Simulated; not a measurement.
Values are calculated unless marked as measured or tabulated.
All-electron atom: Mt0.25+ in [Rn] 5f14 6d(3/2: 4, 5/2: 2.75) 7s2 (fractional occupations, a model configuration). Code: a radial shooting solver on a logarithmic mesh with Libxc functionals. Model: Dirac Kohn-Sham, PBE, spin-unpolarised, spherical densities, finite nucleus; Fermi nuclear charge, rms radius 6.02 fm (estimated from 0.836 A^(1/3) + 0.57 fm).

Unscreened Slater integrals over Kohn-Sham orbitals (hartree). Large and small components are both included.

| integral | value |
|---|---|
| F0(6d5/2,6d5/2) | 0.44410 |
| F2(6d5/2,6d5/2) | 0.22972 |
| F4(6d5/2,6d5/2) | 0.15129 |
| F0(6d5/2,6d3/2) | 0.46272 |
| F2(6d5/2,6d3/2) | 0.23932 |
| G2(6d5/2,6d3/2) | 0.23802 |
| G4(6d5/2,6d3/2) | 0.15727 |
| F0(6d5/2,7s1/2) | 0.37588 |
| G2(6d5/2,7s1/2) | 0.14579 |
| F0(6d5/2,6p3/2) | 0.52378 |
| F2(6d5/2,6p3/2) | 0.24868 |
| G1(6d5/2,6p3/2) | 0.27923 |
| G3(6d5/2,6p3/2) | 0.17412 |
| F0(6d3/2,6d3/2) | 0.48397 |
| F2(6d3/2,6d3/2) | 0.25253 |
| F0(6d3/2,7s1/2) | 0.38571 |
| G2(6d3/2,7s1/2) | 0.13129 |
| F0(6d3/2,6p3/2) | 0.55584 |
| F2(6d3/2,6p3/2) | 0.27623 |
| G1(6d3/2,6p3/2) | 0.32757 |
| G3(6d3/2,6p3/2) | 0.20405 |
| F0(7s1/2,7s1/2) | 0.33911 |
| F0(7s1/2,6p3/2) | 0.41356 |
| G1(7s1/2,6p3/2) | 0.057182 |
| F0(6p3/2,6p3/2) | 0.67703 |
| F2(6p3/2,6p3/2) | 0.37029 |

Timing: the calculation behind this took 0.2 s on one thread (processor not recorded).
